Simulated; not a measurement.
`O=[C]([AlH2])CBr` + `[SiH3]Cl` → `[AlH2][SiH2]Cl` + `O=CCBr` at 700 K and 1 bar (formal exchange of groups at the Al–C bond).

Isolated molecules relaxed with PBE0-D4/def2-TZVP; ΔE leaves out vibrations. CCSD(T)/CBS adds triple-zeta CCSD(T) − MP2 to the extrapolated MP2 energy (def2 sets, frozen cores). This one scheme is used for every species. For Br outer-core shells are correlated without core-valence functions, which leaves a few kJ/mol of doubt a bond. Scalar relativity is left out up to krypton. One conformer a species, not always the lowest. Close contacts that the SMILES don't draw, and that count in the energies: Br···Al 2.71 Å in `O=[C]([AlH2])CBr`.

```csv
species,CCSD(T)/CBS energy (Eh),H − E (kJ/mol),S (J/(mol·K))
`O=[C]([AlH2])CBr`,-2968.98646,205.3,466.6
`[SiH3]Cl`,-750.69636,107.0,306.3
`[AlH2][SiH2]Cl`,-993.29495,145.5,424.6
`O=CCBr`,-2726.38076,173.7,380.8
```

H − E and S are ideal-gas, rigid-rotor, harmonic terms from PBE0-D4/def2-TZVP, for one conformer and one mirror image of each species. 1 Eh = 2625.50 kJ/mol, R = 8.31446 J/(mol·K).

Problem. By hand: ΔE, ΔH, ΔS and ΔG.

Solution. ΔE = (-993.29495) + (-2726.38076) − (-2968.98646) − (-750.69636) = 0.00711 Eh = 18.7 kJ/mol. Δ(H − E) = 145.5 + 173.7 − 205.3 − 107.0 = 6.9, so ΔH = 25.6 kJ/mol. ΔS = 424.6 + 380.8 − 466.6 − 306.3 = 32.5 J/(mol·K). ΔG = 25.6 − 700 × (32.5)/1000 = 2.9 kJ/mol.

Problem. By hand: the equilibrium constant, and the temperature at which ΔG would vanish if ΔH and ΔS stayed fixed.

Solution. log₁₀ K = −ΔG/(RT ln 10) = -0.2. ΔG = 0 at ΔH/ΔS = 788 K.

TΔS isn't small against ΔH here. The sign of ΔG lies within the doubt. A doubt of 5 kJ/mol in ΔE shifts log₁₀ K by 0.4 here. Other conformers and mirror images would add mixing entropy, several J/(mol·K) or more a flexible species. Modes under 60 cm⁻¹, often nearly free rotors, make the harmonic entropy too high. These are equilibria of isolated gas molecules and say nothing of rates. Largest T1 diagnostic: 0.013 (customary marks: 0.02 for closed shells, 0.045 for open ones).

Wall times of runs on species here (5 to 9 atoms): PBE0-D4/def2-TZVP relaxation (4 runs), 5.5 to 58 s each; PBE0-D4/def2-TZVP vibrational analysis (4 runs), 13 s to 2.6 min each. They ran on 2 to 4 threads of various Arm Neoverse and Intel Xeon processors (where recorded). Some hosts were shared with other jobs. The program was a development build.
